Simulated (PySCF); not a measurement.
**FrBr: one state, many levels of theory**

State: ¹Σ⁺ (singlet), closed shell. Set-up: Fr cc-pVTZ-X2C, Br cc-pVTZ-DK; spin-free X2C with a Gaussian nucleus (PySCF 2.14). De refers to Fr + Br in their high-spin ground configurations, without counterpoise correction. A positive dipole means Fr(−)Br(+).

```csv
Level,Re (Å),ωe (cm⁻¹),De (eV),μ (D)
RHF,3.254,125,2.98,-12.04
RHF-MP2,3.139,137,3.95,n/a
RHF-SCS-MP2,3.161,134,3.87,n/a
RHF-CCSD,3.161,134,3.76,n/a
RHF-CCSD(T),3.155,135,3.82,n/a
PBE,3.136,134,3.88,-10.06
PBEsol,3.096,139,4.05,-9.85
revPBE,3.162,129,3.77,-10.23
TPSS,3.142,134,4.05,-10.31
r²SCAN,3.152,133,4.05,-10.69
TPSSh,3.142,135,4.04,-10.49
PBE0,3.134,136,3.89,-10.54
ωB97X-V,3.152,136,4.05,-11.04
```

Task: Which functional lies closest to RHF-CCSD(T) in De, which farthest, and by how much do they differ from it?

Result: Closest is revPBE (+0.7 pm in Re, -4.4 % in ωe, -0.05 eV in De against RHF-CCSD(T) in the same basis), farthest PBEsol (-5.9 pm in Re, +3.0 % in ωe, +0.23 eV in De). CCSD(T) converges more slowly with the basis than the functionals do and binds too weakly in this one, so the order can change at the basis-set limit.

Task: What does the step from GGA to meta-GGA do here, going from PBE to r²SCAN?

Result: r²SCAN less PBE: +1.6 pm in Re, -0.7 % in ωe, +0.17 eV in De. 

Task: What does a tenth of exact exchange do here, going from TPSS to TPSSh?

Result: TPSSh less TPSS: +0.0 pm in Re, +0.7 % in ωe, -0.01 eV in De. Exact exchange removes part of the self-interaction that spreads semilocal densities, and in most molecules shortens and stiffens the bond and lowers De.

Correlated steps freeze 43 core orbitals. These are scalar-relativistic numbers at best; spin–orbit coupling would shift them, the dissociation energy most. Where the molecule has an RHF reference, its open-shell atoms are computed with UHF.

The whole job (state search and all levels along the bond) took about 29 min on 2 threads of Arm Neoverse V1 (shared host), peak memory 6.4 GiB.
